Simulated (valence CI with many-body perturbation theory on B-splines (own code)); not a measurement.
**Forbidden lines of Rf⁹¹⁺**

Method: relativistic CI+MBPT: three valence electrons over a frozen Dirac-Fock core [Ne], radial functions for each j: 11 s, 11 p, 9 d, 7 f, 5 g, 2 h, 1 i, with the one-electron correlation potential Σ1 (screened to all orders), the two-electron term Σ2, the three-electron term Σ3, Breit, model QED; selected single and double excitations, second order for the rest (own B-spline code, finite nucleus).

The last digits are not significant, and no measured levels were compared; by estimate large intervals hold to a few tenths of a per cent, small ones and those within an open d or f shell to about a per cent.

Lines 1 to 14 of 14 in falling wavelength, among levels below 5561.9 eV, chosen from the decays that carry over 1 % of a level's rate. Wavelengths and rates use the calculated energies. Electric multipoles are in the length gauge, E1 and E2 with the static RPA response of the core. S is in atomic units (e²a₀⁴ for E2 and M2, e²a₀⁶ for E3), for M1 in squared Bohr magnetons. Weak lines are less certain than strong ones. Lines between different terms over intervals too small for the method are left out, as are lines whose strength nearly cancels.

Levels are named by their leading jj configuration (3d3/2^4 stands for four electrons in 3d with j = 3/2), which in mixed levels can hold well under half, so a name can repeat and another be missing. Letters in brackets count levels of one name in rising energy.

```
λ vac (Å)                       Upper                       Lower  Type   A (s⁻¹)  S (a.u.)
    6.372      (3s 3p3/2 3d5/2) J=9/2      (3s 3p1/2 3d5/2) J=7/2    M1  3.28e+10  3.15e+00
    6.372      (3s 3p3/2 3d5/2) J=9/2      (3s 3p1/2 3d5/2) J=7/2    E2  1.60e+09  1.50e-04
    6.358  (3s 3p1/2 3p3/2) J=3/2 [a]          (3s 3p1/2^2) J=1/2    M1  3.42e+10  1.30e+00
    6.292      (3s 3p3/2 3d5/2) J=9/2  (3s 3p1/2 3d5/2) J=5/2 [a]    E2  3.06e+09  2.69e-04
    6.263      (3s 3p1/2 3p3/2) J=5/2          (3s 3p1/2^2) J=1/2    E2  4.13e+09  2.13e-04
    6.193          (3s^2 3p3/2) J=3/2          (3s^2 3p1/2) J=1/2    M1  3.30e+10  1.16e+00
    6.193          (3s^2 3p3/2) J=3/2          (3s^2 3p1/2) J=1/2    E2  5.10e+09  1.66e-04
    4.822  (3s 3p1/2 3d3/2) J=3/2 [a]          (3s^2 3p1/2) J=1/2    E2  2.95e+09  2.74e-05
    4.762      (3s 3p1/2 3d3/2) J=5/2          (3s^2 3p1/2) J=1/2    E2  1.17e+10  1.54e-04
    4.712       (3p1/2^2 3d3/2) J=3/2          (3s 3p1/2^2) J=1/2    E2  1.82e+10  1.51e-04
    4.083  (3s 3p1/2 3d5/2) J=5/2 [b]          (3s^2 3p1/2) J=1/2    E2  4.25e+10  2.58e-04
    4.078      (3s 3p1/2 3d5/2) J=3/2          (3s^2 3p1/2) J=1/2    E2  4.64e+10  1.87e-04
    4.065       (3p1/2^2 3d5/2) J=5/2          (3s 3p1/2^2) J=1/2    E2  3.66e+10  2.18e-04
    4.062      (3s 3p3/2 3d5/2) J=1/2          (3s^2 3p3/2) J=3/2    E2  4.64e+10  9.16e-05
```

Cost: the run behind this needed 98 s on one thread of Arm Neoverse V1. The host was shared with other jobs, which can slow a run.
